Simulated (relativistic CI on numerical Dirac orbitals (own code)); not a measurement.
Radial Dirac CI calculation of Mn XXI.

Command:

```sh
python run_levels.py task.json out
```

Input:

```
atom Mn  Z=25  charge=20  electrons=5
nucleus A=55  rms_radius_fm=3.7057
hamiltonian dirac-coulomb  breit=on  qed=on  c_scale=1
orbitals kli  potential=per-configuration
slater_scale 1
correlation none
mixing on
grid step=0.0125 r_max=5.3
scf mixing=0.4 start=green max_iterations=150 tolerance=0.0001 node_fill=0.05
configurations
  [He] 2s2 2p
  [He] 2s 2p2
  [He] 2p3
end
```

Output:

```
SCF 1: [He] 2s2 2p
 iter      energy (Ha)   residual   last orbital (Ha)
    1      -807.748276   1.51e+00    -71.45729
    2      -808.803365   8.91e-01    -66.61871
    3      -809.377494   1.88e-02    -60.17728
    4      -809.377393   1.45e-02    -60.13775
    5      -809.377516   4.07e-05    -60.01359
SCF 2: [He] 2s 2p2
 iter      energy (Ha)   residual   last orbital (Ha)
    1      -804.985741   1.58e+00    -71.45729
    2      -806.209118   9.34e-01    -66.35829
    3      -806.872205   1.44e-02    -59.47478
    4      -806.872319   3.21e-03    -59.48888
    5      -806.872322   6.69e-05    -59.46138
SCF 3: [He] 2p3
 iter      energy (Ha)   residual   last orbital (Ha)
    1      -801.471889   1.66e+00    -71.45729
    2      -802.911416   9.74e-01    -66.10014
    3      -803.685081   1.84e-02    -58.91831
    4      -803.685455   5.96e-03    -58.96087
    5      -803.685475   8.07e-05    -58.91883
orbital energies (Ha): 1s -281.4392  2s -62.8458  2p1/2 -60.5106  2p3/2 -60.0136
configuration averages (Ha): Dirac-Coulomb, Breit, QED
  2s2 2p                        -809.377516    0.263093    0.274518
  2s 2p2                        -806.872322    0.266078    0.259854
  2p3                           -803.685475    0.271800    0.245232
levels: no., configuration, term, J, E (cm-1), weight
   1 2s2 2p                 2P*  1/2              0.0  0.98
   2 2s2 2p                 2P*  3/2          99276.2  0.97
   3 2s 2p2                 4P   1/2         373395.4  0.97
   4 2s 2p2                 4P   3/2         418347.3  0.99
   5 2s 2p2                 4P   5/2         464489.7  0.96
   6 2s 2p2                 2D   3/2         693385.5  0.96
   7 2s 2p2                 2D   5/2         709271.7  0.96
   8 2s 2p2                 2P   1/2         815575.0  0.53
   9 2s 2p2                 2S   1/2         919219.2  0.53
  10 2s 2p2                 2P   3/2         937944.7  0.96
  11 2p3                    4S*  3/2        1175589.3  0.94
  12 2p3                    2D*  3/2        1320163.6  0.85
  13 2p3                    2D*  5/2        1344208.0  1.00
  14 2p3                    2P*  1/2        1484603.9  0.98
lowest total energy -809.301606 Ha
end: converged
```

Against the reference input this run has: SCF tolerance 0.0001. The reference run ends at -809.301607 Ha with Breit and QED terms.
